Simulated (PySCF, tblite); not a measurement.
C6H9OP.
Numbering: `[CH:1]#[C:2][P@@H:3](=[O:4])[CH:5]1[CH2:6][CH2:7][CH2:8]1` (hydrogens: H9 on C1; H10 on P3; H11 on C5; H12, H13 on C6; H14, H15 on C7; H16, H17 on C8)

Geometry (GFN2-xTB, Å), atoms numbered from 1 in this order:
```
atom  x, y, z in Å
C1     3.1694   -1.5785   -0.0041
C2     2.3407   -0.7835    0.3490
P3     1.2011    0.4715    0.8648
O4     1.8198    1.7287    1.2818
C5    -0.0122    0.5947   -0.4919
C6    -0.7856   -0.7068   -0.7267
C7    -1.9840   -0.1089    0.0254
C8    -1.2978    1.2651    0.0196
H9     3.8813   -2.2898   -0.3105
H10    0.5014   -0.1862    1.8747
H11    0.4725    1.0573   -1.3557
H12   -0.9879   -0.9006   -1.7781
H13   -0.3383   -1.5969   -0.2839
H14   -2.1126   -0.5211    1.0244
H15   -2.9371   -0.1568   -0.4971
H16   -1.7333    1.9649   -0.6908
H17   -1.2047    1.7591    0.9880
```

Method used: CAM-B3LYP/def2-SVPD in PySCF (dipole) on a GFN2-xTB geometry, gas phase.

Masses are those of the commonest isotopes; rigid-rotor values at the optimised geometry. The values belong to one conformer with, in the numbering `[CH:1]#[C:2][P@@H:3](=[O:4])[CH:5]1[CH2:6][CH2:7][CH2:8]1`, C2–P3–C5–C6 62°, P3–C5–C6–C7 102°, C5–C6–C7–C8 10°, C6–C7–C8–C5 -10°, P3–C5–C8–C7 -105°.

(1) What are A, B and C (GHz)?

(2) Classify the top.

(3) Is it planar, by Δ = Ic − Ia − Ib?

(4) Predict some low-J microwave lines.

(5) Estimate the classical rotational partition function at 25 K, 298.15 K and 500 K.

Answers

(1) Ia = 173.77, Ib = 388.77, Ic = 516.44 u·Å²; 505379 MHz·u·Å²/I gives 2908, 1300 and 978.6 MHz, that is A = 2.9084, B = 1.2999, C = 0.9786 GHz.

(2) An asymmetric top; Ray's κ = -0.667.

(3) Not planar: Δ = Ic − Ia − Ib = -46.10 u·Å². For a rigid frame Δ = −2 Σ m c², so Σ m c² = 23.05 u·Å² lies off the ab plane: 10.78 from hydrogen and 12.26 from heavier atoms. The atom farthest from that plane is 1.76 Å away.

(4) The dipole components are |μa| = 1.82 D, |μb| = 4.23 D, |μc| = 0.27 D. The squared components, which scale the intensities, stand as 0.19 : 1.00 : 0.00 (a : b : c). Some lines, for components of 0.1 D or more:

| type | branch | J(Ka,Kc) | MHz | lower level (cm⁻¹) |
| --- | --- | --- | --- | --- |
| a | Q | 5(2,3) ← 5(2,4) | 1306 | 1.372 |
| b | Q | 3(1,2) ← 3(0,3) | 2916 | 0.449 |
| b | R | 1(1,1) ← 0(0,0) | 3887 | 0.000 |
| a | R | 2(0,2) ← 1(0,1) | 4514 | 0.076 |
| b | Q | 3(2,2) ← 3(1,3) | 6297 | 0.482 |
| b | Q | 3(3,0) ← 3(2,1) | 8662 | 0.699 |
| b | Q | 3(3,1) ← 3(2,2) | 8871 | 0.692 |
| b | Q | 4(3,2) ← 4(2,3) | 8982 | 0.995 |
| a | R | 4(3,2) ← 3(3,1) | 9191 | 0.988 |
| b | R | 5(1,5) ← 4(0,4) | 11100 | 0.740 |
| c | Q | 4(4,1) ← 4(3,1) | 12290 | 1.295 |
| b | Q | 4(4,1) ← 4(3,2) | 12315 | 1.295 |
| c | R | 4(1,3) ← 3(0,3) | 12574 | 0.449 |
| c | R | 3(2,2) ← 2(1,2) | 12625 | 0.271 |
| c | R | 4(3,1) ← 3(2,1) | 17876 | 0.699 |
| c | R | 4(3,2) ← 3(2,2) | 18062 | 0.692 |
| c | R | 5(4,1) ← 4(3,1) | 23781 | 1.295 |
| c | R | 5(5,1) ← 4(4,1) | 27322 | 1.705 |

(5) Point group C1, symmetry number σ = 1; q = (√π/σ)·√((kT/h)³/(ABC)), k/h = 20836.6 MHz/K: 11000 at 25 K, 451000 at 298.15 K, 980000 at 500 K.

Its GFN2-xTB frequencies are all real (lowest 52 cm⁻¹). These are rigid-rotor constants of the computed structure; measured ground-state constants (B0) also hold zero-point vibration.

The run took 58 s of wall time on one thread of an Arm Neoverse V2, shared host, and the process peaked at 1.1 GiB of memory. This is the CAM-B3LYP/def2-SVPD job that gave the dipole, with the excitations it also computed.
